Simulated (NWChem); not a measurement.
|  | SMILES | formula | geometry optimised at |
|---|---|---|---|
| A | [SiH3][O][InH2] | InSiH5O | PBE0/def2-SVP |
| B | [O]=[Cr](=[O])=[O] | CrO3 | PBE0/def2-SVP |
| C | [O]([SiH3])[AlH2] | AlSiH5O | PBE0/def2-SVP |
| D | BO[SiH3] | BSiH5O | PBE0/def2-SVP |

Problem. Rank by lowest singlet excitation energy, lowest first, as NWChem gives it at PBE0/def2-SVPD, TDA; def2 core potentials past Kr. Flexible species stand in one conformer each, which need not be the lowest.

Solution. B (2.18 eV), A (4.94 eV), C (5.56 eV), D (5.86 eV)
